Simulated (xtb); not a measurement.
xtb input (GFN2-xTB):

```bash
xtb mol.xyz --gfn 2 --sp --chrg 1 --uhf 0
```
mol.xyz:
```
3

O     -0.00000000    -0.00000000    -1.57305499
Sn     0.00000000     0.00000000     0.30243482
H     -0.00000000    -0.00000000    -2.53730097
```

End of the output:

```
         :::::::::::::::::::::::::::::::::::::::::::::::::::::
         ::                     SUMMARY                     ::
         :::::::::::::::::::::::::::::::::::::::::::::::::::::
         :: total energy              -6.273165249876 Eh    ::
         :: gradient norm              0.025229085045 Eh/a0 ::
         :: HOMO-LUMO gap              5.703139261371 eV    ::
         ::.................................................::
         :: SCC energy                -6.292899364283 Eh    ::
         :: -> isotropic ES            0.086940994194 Eh    ::
         :: -> anisotropic ES         -0.006824113322 Eh    ::
         :: -> anisotropic XC         -0.002131001340 Eh    ::
         :: -> dispersion             -0.000693969686 Eh    ::
         :: repulsion energy           0.019734114407 Eh    ::
         :: add. restraining           0.000000000000 Eh    ::
         :: total charge               1.000000000000 e     ::
         :::::::::::::::::::::::::::::::::::::::::::::::::::::

           -------------------------------------------------
          |                Property Printout                |
           -------------------------------------------------

    * Orbital Energies and Occupations

         #    Occupation            Energy/Eh            Energy/eV
      -------------------------------------------------------------
         1        2.0000           -1.2014123             -32.6921
         2        2.0000           -0.9116743             -24.8079
         3        2.0000           -0.7747287             -21.0814
         4        2.0000           -0.7296974             -19.8561
         5        2.0000           -0.7296974             -19.8561 (HOMO)
         6                         -0.5201109             -14.1529 (LUMO)
         7                         -0.5201109             -14.1529
         8                         -0.4953547             -13.4793
         9                         -0.4953547             -13.4793
        10                         -0.4827941             -13.1375
Note: The following floating-point exceptions are signalling: IEEE_UNDERFLOW_FLAG IEEE_DENORMAL
normal termination of xtb
        11                         -0.4377740             -11.9124
        12                         -0.4377740             -11.9124
        13                         -0.2453958              -6.6776
        14                          0.1622512               4.4151
      -------------------------------------------------------------
                  HL-Gap            0.2095865 Eh            5.7031 eV
             Fermi-level           -0.6249042 Eh          -17.0045 eV

     #   Z          covCN         q      C6AA      α(0)
     1   8 O        1.581    -0.293    18.934     5.872
     2  50 Sn       0.776     0.843   459.051    47.077
     3   1 H        0.805     0.451     0.402     0.996

 Mol. C6AA /au·bohr⁶  :        680.128158
 Mol. C8AA /au·bohr⁸  :      67671.053817
 Mol. α(0) /au        :         53.943813

Wiberg/Mayer (AO) data.
largest (>0.10) Wiberg bond orders for each atom

 ---------------------------------------------------------------------------
     #   Z sym  total        # sym  WBO       # sym  WBO       # sym  WBO
 ---------------------------------------------------------------------------
     1   8 O    2.596 --     2 Sn   1.866     3 H    0.730
     2  50 Sn   1.933 --     1 O    1.866
     3   1 H    0.797 --     1 O    0.730
 ---------------------------------------------------------------------------

Topologies differ in total number of bonds
Writing topology from bond orders to xtbtopo.mol

molecular dipole:
                 x           y           z       tot (Debye)
 q only:        0.000       0.000      -0.807
   full:        0.000      -0.000       0.637       1.618
molecular quadrupole (traceless):
                xx          xy          yy          xz          yz          zz
 q only:       -4.021       0.000      -4.021       0.000       0.000       8.041
  q+dip:       -5.159       0.000      -5.159       0.000      -0.000      10.318
   full:       -2.363      -0.000      -2.363      -0.000      -0.000       4.726

           -------------------------------------------------
          | TOTAL ENERGY               -6.273165249876 Eh   |
          | GRADIENT NORM               0.025229085045 Eh/α |
          | HOMO-LUMO GAP               5.703139261371 eV   |
           -------------------------------------------------

------------------------------------------------------------------------
------------------------------------------------------------------------
 total:
 SCF:
```

It need not be the lowest isomer of its formula.
